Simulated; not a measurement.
Starting geometry of a relaxation: H8O3Si3 (intended: SMILES O[SiH2][Si@H](O)O[SiH3]), torsions set: O1-Si2-Si3-O4 = 0 deg, Si2-Si3-O5-Si6 = 180 deg, H7-O1-Si2-Si3 = 60 deg.

```xyz
14

O      1.4956     2.8236    -0.0907
Si     1.0142     1.6049    -1.1987
Si    -0.3401     0.1462    -0.1793
O     -0.5432     0.6324     1.4538
O      0.3774    -1.4207    -0.2091
Si    -0.7152    -2.4851     0.5888
H      1.9627     2.3333     0.6319
H      0.3051     2.2193    -2.3312
H      2.2032     0.8959    -1.6937
H     -1.6605     0.1766    -0.8353
H     -1.0302     1.4930     1.4001
H     -2.0396    -2.4490    -0.0509
H     -0.1942    -3.8573     0.5068
H     -0.8353    -2.1131     2.0075
```
Charge 0, spin multiplicity 1.

Q: Describe the outcome of relaxing it with B3LYP (VWN5)/def2-TZVP, restricted.

A: After 58 energy evaluations the energy has fallen by 20.9 kcal/mol and the intended bonds are there. The end point (C1): minimum. The set torsions now read -43, -144, 45°.

Final geometry:
```xyz
14

O      1.4146     3.0151    -0.9138
Si     1.3302     1.3708    -1.1293
Si    -0.4670     0.4802     0.1074
O     -0.3630     1.2794     1.5544
O     -0.2902    -1.1388     0.2916
Si    -0.8238    -2.6836     0.3994
H      1.3208     3.3388    -0.0132
H      1.1545     1.1605    -2.5853
H      2.5898     0.6960    -0.7127
H     -1.8205     0.7063    -0.4706
H     -1.0979     1.2362     2.1728
H     -2.2698    -2.7517     0.0750
H     -0.0673    -3.5265    -0.5530
H     -0.6103    -3.1828     1.7773
```

Another start of this set ends 0.47 kcal/mol lower at this level (same bonds; that end against this one: another conformation, O–Si–Si–O torsions 24/97° against 43/162°; C1). Bonds are judged by distance (1.2 times the sum of covalent radii, 1.32 for bridging hydrogen, 1.5 where pieces are held stiffly; atoms across a flat four-ring of two O, N, S or halogen bridges, and doubly bridged s-block atoms, are not joined).
